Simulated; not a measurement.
Consider the formal exchange of groups at a Ge–C bond: `N=[C](N)[GeH3]` + `BO[SiH2]SC` → `BO[SiH2][GeH3]` + `CSC(=N)N`.

Calculated with an electronic-structure code (gas phase, PBE0-D4/def2-TZVP geometries, no zero-point term in ΔE). CCSD(T)/CBS is the MP2 limit (def2-TZVPP, def2-QZVPP) plus CCSD(T) − MP2 in def2-TZVPP, frozen cores. DFT in def2-TZVPP. For Ge outer-core shells are correlated without core-valence functions, which leaves a few kJ/mol of doubt a bond. Scalar relativity is left out up to krypton. One conformer a species, not always the lowest.

`N=[C](N)[GeH3]`:

Z-matrix (Å, degrees):
```
Ge
C 1 1.974
H 1 1.544 2 109.3
H 1 1.530 2 109.1 3 -120.1
H 1 1.533 2 109.2 3 118.9
N 2 1.369 1 116.9 3 -16.4
N 2 1.272 1 115.7 3 167.0
H 6 1.004 2 119.5 1 19.3
H 6 1.009 2 118.8 1 171.8
H 7 1.024 2 112.4 1 178.4
```

`BO[SiH2]SC`:

Z-matrix (Å, degrees):
```
Si
O 1 1.660
S 1 2.108 2 112.1
H 1 1.478 2 107.6 3 117.0
H 1 1.486 2 107.5 3 -121.1
B 2 1.347 1 130.7 3 99.3
C 3 1.818 1 99.4 2 -69.4
H 6 1.205 2 120.0 1 1.7
H 6 1.198 2 118.2 1 -178.1
H 7 1.090 3 111.1 1 69.2
H 7 1.090 3 111.1 1 -53.7
H 7 1.089 3 106.7 1 -172.4
```

`BO[SiH2][GeH3]`:

Z-matrix (Å, degrees):
```
Si
O 1 1.664
Ge 1 2.384 2 112.6
H 1 1.485 2 107.1 3 121.7
H 1 1.485 2 107.1 3 -121.7
B 2 1.345 1 132.5 3 0.1
H 3 1.537 1 111.7 2 -61.2
H 3 1.537 1 111.6 2 60.9
H 3 1.540 1 108.0 2 179.8
H 6 1.198 2 118.2 1 180.0
H 6 1.205 2 120.1 1 -0.0
```

`CSC(=N)N`:

Cartesian coordinates in Å:
```
C -0.902 -1.496 0.233
S 0.695 -0.863 0.772
C 0.750 0.798 0.147
N 1.567 1.661 0.591
N -0.154 1.116 -0.833
H -1.702 -0.803 0.489
H -0.921 -1.722 -0.834
H -1.049 -2.428 0.779
H 2.086 1.317 1.392
H 0.021 2.022 -1.242
H -0.392 0.397 -1.494
```

Is it downhill or uphill in electronic energy at CCSD(T)/CBS, and by how much? (An estimate is asked.)

Computed: Uphill: ΔE = +49.6 kJ/mol.

What do these levels give: B2PLYP, MP2/def2-TZVPP, HF/def2-QZVPP, SCS-MP2/def2-QZVPP, HF/CBS(def2), MP2/CBS(def2)? (Estimate.)

Computed: B2PLYP 48.2, MP2/def2-TZVPP 53.3, HF/def2-QZVPP 57.6, SCS-MP2/def2-QZVPP 54.8, HF/CBS(def2) 57.6, MP2/CBS(def2) 53.4 kJ/mol.

Largest T1 diagnostic among the species: 0.013.

In def2-TZVPP, CCSD(T) changes the Hartree–Fock value by −7.6 kJ/mol (the triples alone add −1.6 kJ/mol) and MP2 changes it by −3.8 kJ/mol. From PBE to PBE0 (25 % exact exchange), in def2-TZVPP and without D4, ΔE moves by +4.0 kJ/mol.

Wall-clock times of runs on species here (10 to 12 atoms): PBE0-D4/def2-TZVPP single point (4 runs), 2.6 to 6 s each; MP2/def2-QZVPP single point (4 runs), 20 to 47 s each; PBE0-D4/def2-TZVP relaxation (4 runs), 33 to 66 s each; CCSD(T)/def2-TZVPP single point (4 runs), 2 to 5.4 min each. They ran on 4 threads of Arm Neoverse N1 or Arm Neoverse V1. The hosts were shared with other jobs. The program was a development build.
